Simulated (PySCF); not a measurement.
Input for PySCF:
```python
from pyscf import gto, scf, mp

mol = gto.M(
    atom='''
C    -0.01277935    0.00575548    0.78091376
Cl    0.02591339    1.46008427   -0.22991785
Cl   -0.01872900   -1.46331993   -0.20910236
H    -0.92568470    0.02391950    1.37405321
H     0.88022607   -0.00344613    1.40380793
''',
    basis='def2-sv(p)',
    verbose=4,
)

mf = scf.RHF(mol)
mf.kernel()

pt = mp.MP2(mf, frozen=11)
pt.kernel()
print('E(MP2) = %.10f' % pt.e_tot)
```

Problem. What does this run give for the SCF-reference HOMO energy, SCF-reference HOMO-LUMO gap?

Solution. 
```
Property                        Result
---------------------------  ---------
SCF-reference HOMO energy    -11.97 eV
SCF-reference HOMO-LUMO gap   16.42 eV
```
